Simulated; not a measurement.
Values are calculated unless marked as measured or tabulated.
All-electron atom: Fm31+ in [Xe] 4f14 5d1. Code: a radial shooting solver on a logarithmic mesh with Libxc functionals. Model: scalar-relativistic Kohn-Sham, LB94 model potential, spin-polarised, spherical densities, finite nucleus; open shells are filled with parallel spins first (spin-orbit coupling, left out, can overturn this in heavy ions); Fermi nuclear charge, rms radius 5.89 fm (estimated from 0.836 A^(1/3) + 0.57 fm).

Radial electron density D(r) = 4 pi r^2 rho(r):

```
   r/bohr * D(r) (the largest magnitude, 201, reaches the edge; | marks zero)
 0.001106 |          *
 0.001257 |           *
  0.00144 |             *
 0.001637 |               *
  0.00186 |                  *
 0.002131 |                    *
 0.002422 |                       *
 0.002775 |                          *
 0.003154 |                             *
 0.003613 |                               *
 0.004107 |                                  *
 0.004705 |                                    *
 0.005348 |                                      *
 0.006078 |                                       *
 0.006963 |                                        *
 0.007914 |                                        *
 0.009067 |                                       *
  0.01031 |                                     *
  0.01181 |                                    *
  0.01342 |                                   *
  0.01537 |                                  *
  0.01747 |                                   *
  0.01986 |                                     *
  0.02275 |                                         *
  0.02586 |                                              *
  0.02963 |                                                  *
  0.03367 |                                                     *
  0.03858 |                                                      *
  0.04384 |                                                    *
  0.05023 |                                                *
  0.05709 |                                            *
  0.06489 |                                          *
  0.07434 |                                            *
  0.08449 |                                               *
   0.0968 |                                                    *
     0.11 |                                                     *
    0.126 |                                                 *
   0.1433 |                                          *
   0.1641 |                                   *
   0.1865 |                                 *
    0.212 |                                   *
   0.2429 |                                      *
   0.2761 |                                     *
   0.3163 |                                *
   0.3595 |                        *
   0.4118 |                 *
   0.4681 |            *
   0.5363 |         *
   0.6095 |      *
   0.6927 |    *
   0.7936 |  *
    0.902 |*
    1.033 *
    1.175 *
    1.346 *
    1.529 *
    1.752 *
```

D(r) has 4 maxima, at r = 0.00719, 0.0374, 0.107, 0.257 bohr, and minima at 0.0150, 0.0659, 0.187 bohr, inside which lie 1.81, 10.68, 30.38 electrons.

Time and hardware: the run behind this needed 0.26 s on one thread (processor not recorded).
